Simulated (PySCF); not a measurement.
# Worked example: oscillator strength and radiative lifetime

Ga(H)2(F)(OH2) (FGaH₄O), SMILES O.[F][GaH2] (of its parts, which are bonded in the computed structure), neutral, multiplicity 1.

Geometry optimised at PBE-D3(BJ)/def2-TZVP.

PySCF with TDA-LC-ωPBE/def2-SVPD puts the first singlet state with f over 0.02 at 8.12 eV (vertical), with the transition dipole (-0.080, -0.233, 0.241) in atomic units.

Find the oscillator strength, the wavelength and the radiative lifetime that this transition would have in vacuum if emission retraced absorption.


|μ|² = 0.1188 au, so |μ| = 0.88 D. ΔE = 8.12/27.211 = 0.2984 hartree. f = (2/3) ΔE |μ|² = 0.024 (the program prints 0.024).
λ = 1239.84/8.12 = 153 nm; ν = 65492 cm⁻¹.
Einstein's coefficient A = 0.6670 ν² f s⁻¹ (ν in cm⁻¹) = 6.8e7 s⁻¹, so τ = 1/A = 15 ns. This state is S2; the lower singlet has f = 0.005. The figure is the radiative limit of this one transition; relaxation, internal conversion, crossing to triplets and a medium change what is measured.
